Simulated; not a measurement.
The numbers below are computed, except where a source is named.
Ac LXX, configuration [Ar] 3d2. Code: a radial shooting solver on a logarithmic mesh with Libxc functionals. Model: scalar-relativistic Kohn-Sham, LDA (Slater exchange, VWN5 correlation), spin-polarised, spherical densities, finite nucleus; open shells are filled with parallel spins first (spin-orbit coupling, left out, can overturn this in heavy ions); Fermi nuclear charge, rms radius 5.6697 fm. Some entries of the table are withheld. Estimate them.

orbital  occ.  eigenvalue (hartree)  <r^2> (bohr^2)  r(max) (bohr)
1s up       1             -4132.328       0.0002875       0.008625
1s down     1             -4132.313       0.0002875       0.008625
2s up       1             -924.0682        0.004258        0.05069
2s down     1             -923.5648        0.004255        0.05068
2p up       3             -809.1051        0.003723        0.04287
2p down     3             -808.6751        0.003719        0.04285
3s up       1             -357.0656         0.02490         0.1391
3s down     1             -356.4613         0.02494         0.1392
3p up       3             -324.0514         0.02557            (1)
3p down     3             -323.4585         0.02561            (2)
3d up       2             -298.8115             (3)         0.1119
3d down     0             -298.0732             (4)         0.1120
4s up       0             -185.5745         0.08857         0.2817
4s down     0             -185.3543         0.08873         0.2819
4p up       0             -172.4597         0.09382         0.2900
4p down     0             -172.2480         0.09401         0.2903

Answer. 
(1) 3p up r(max) (bohr): 0.1396
(2) 3p down r(max) (bohr): 0.1396
(3) 3d up <r^2> (bohr^2): 0.02030
(4) 3d down <r^2> (bohr^2): 0.02035

Timing: the run behind this needed 0.11 s (wall time) on one thread (processor not recorded).
